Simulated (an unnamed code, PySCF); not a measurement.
C₂H₉InN₂, singlet, geometry from GFN2-xTB (such geometries of metal compounds can be far from the true shape) (all electrons, no relativity). Base run: CASSCF(6,5)/STO-3G in PySCF.

The PySCF input:
```python
from pyscf import gto, scf, mcscf
import numpy

mol = gto.M(
    atom='''
In    0.115652    0.075555   -0.671566
H     1.376902   -0.584383   -1.674141
N    -1.309013    1.468264   -1.221600
H    -1.160657    1.850942   -2.150904
H    -1.289315    2.255815   -0.578303
N     0.328121   -0.327685    1.354011
C     1.091534   -1.497953    1.717607
C    -0.810674   -0.113466    2.214187
H     1.610034   -1.319689    2.668064
H     0.466808   -2.396728    1.836149
H     1.843431   -1.687383    0.946420
H    -1.448580   -1.006696    2.307910
H    -0.471926    0.163258    3.220276
H    -1.412573    0.707125    1.813611
''',
    basis='sto-3g',
    charge=0,
    spin=0,
    verbose=4,
)

mf = scf.RHF(mol)
mf.kernel()
mc = mcscf.CASSCF(mf, 5, 6)
mc.fix_spin_(ss=0.0)
mc.kernel()
occ = numpy.linalg.eigvalsh(mc.fcisolver.make_rdm1(mc.ci, mc.ncas, mc.nelecas))[::-1]
ss = mc.fcisolver.spin_square(mc.ci, mc.ncas, mc.nelecas)[0]
print('natural occupations', occ.round(4), ' <S^2>', round(ss, 4))
```

Programs used: unnamed code, PySCF; a row that names a program was run with it.

The base run was repeated with changes; each row names its change, and settings that it needs were set with it.

```tsv
change	ΔE vs base (kcal/mol)	natural occupations	<S^2> of the state
base	0.000	2.00 1.98 1.97 0.02 0.02	0.00
start = MP2 natural orbitals	…	…	0.00
orbitals = fixed (CASCI); correction = SC-NEVPT2	-128.8	2.00 2.00 1.99 0.01 0.01	0.00
code = unnamed; correction = SC-NEVPT2, all electrons	…	-	-
state_average = 2 states	…	-	-
orbitals = fixed (CASCI)	17.61	2.00 2.00 1.99 0.01 0.01	0.00
conv_tol = 1e-5	0.002	2.00 1.98 1.97 0.02 0.02	0.00
active space = 2 electrons, 3 orbitals	13.34	1.98 0.02 0.00	0.00
code = unnamed	-0.88	-	-
active space = 2 electrons, 2 orbitals	13.76	1.98 0.02	0.00
fix_spin_ = off	0.000	2.00 1.98 1.97 0.02 0.02	0.00
```

**Question.** Fill in the missing entries.

**Answer.** 
- start = MP2 natural orbitals, ΔE vs base (kcal/mol): 5.26
- start = MP2 natural orbitals, natural occupations: 2.00 1.98 1.97 0.03 0.02
- code = unnamed; correction = SC-NEVPT2, all electrons, ΔE vs base (kcal/mol): -130.1
- state_average = 2 states, ΔE vs base (kcal/mol): 9.47

Active orbitals are taken around the Fermi level unless the row says otherwise; CASSCF can end in different local minima, and two programs can end on different orbitals. State-averaged rows give the lowest state.
